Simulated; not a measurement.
Zr+, 39 electrons, occupied as [Kr] 4d2 5s1. Method: scalar-relativistic Kohn-Sham, PBE, spin-polarised, spherical densities, finite nucleus; open shells are filled with parallel spins first (spin-orbit coupling, left out, can overturn this in heavy ions); Fermi nuclear charge, rms radius 4.2694 fm; computed with a radial shooting solver on a logarithmic mesh with Libxc functionals.

Normalised radial functions P(r) = r R(r), r in bohr:

r,4s up,4p up,4p down
0.001444,0.0415,0.0007,0.0008
0.00226,0.0615,0.0017,0.0017
0.003508,0.0888,0.0037,0.0038
0.005448,0.1244,0.0082,0.0083
0.008527,0.1662,0.0182,0.0184
0.01324,0.2023,0.0386,0.0391
0.02056,0.2086,0.0783,0.0792
0.03217,0.1426,0.1481,0.1498
0.04996,-0.0289,0.2416,0.2444
0.07757,-0.2618,0.3104,0.3140
0.1214,-0.3430,0.2302,0.2328
0.1885,-0.0124,-0.0954,-0.0967
0.2927,0.4938,-0.4577,-0.4631
0.4581,0.3407,-0.3117,-0.3145
0.7114,-0.5677,0.4254,0.4320
1.105,-1.0481,0.9536,0.9608
1.729,-0.5970,0.7021,0.6962
2.684,-0.1271,0.2244,0.2179
4.168,-0.0079,0.0263,0.0248
6.524,-0.0001,0.0007,0.0006
10.13,0.0000,0.0000,0.0000

4s up: eigenvalue -61.547 eV, 3 radial nodes at r = 0.0471, 0.190, 0.550 bohr, <r> = 1.22 bohr, 90 % of the charge inside 1.78 bohr. 4p up: eigenvalue -39.606 eV, 2 radial nodes at r = 0.170, 0.565 bohr, <r> = 1.37 bohr, 90 % of the charge inside 2.04 bohr. 4p down: eigenvalue -38.284 eV, 2 radial nodes at r = 0.170, 0.564 bohr, <r> = 1.36 bohr, 90 % of the charge inside 2.02 bohr.

The calculation behind this took 0.23 s on one thread (processor not recorded).
